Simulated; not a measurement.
The gradient vanishes at this geometry of AlH5.

```xyz
6

Al    -0.3542     0.0000     0.3518
H      0.1285     0.0000     1.8449
H      0.8974     0.0000    -0.7478
H      0.6892     1.0353    -0.5650
H     -1.7727     0.0000    -0.3190
H      0.6892    -1.0353    -0.5650
```
Charge 0, spin multiplicity 1.

Minimum or saddle, according to frozen-core CCSD(T)/def2-TZVP, restricted as run?

First-order saddle, 1483i cm⁻¹. Harmonic wavenumbers (cm⁻¹): 1483i, 598, 702, 709, 734, 1231, 1369, 1556, 1869, 1987, 2011, 2054. The lowest imaginary mode moves mainly H3. Stepping along it and relaxing lowers the energy by 24.2 kcal/mol: it ends as a complex of AlH3 + H2 (closest contact Al1···H3 2.3 Å), SMILES [AlH3].[H][H]; an H2 unit (H3–H4 0.75 Å) sits side-on at Al1, and the point group is then Cs (minimum of the loosely bound pieces). At the end point: Distances between the pieces and their soft modes are only loosely converged.
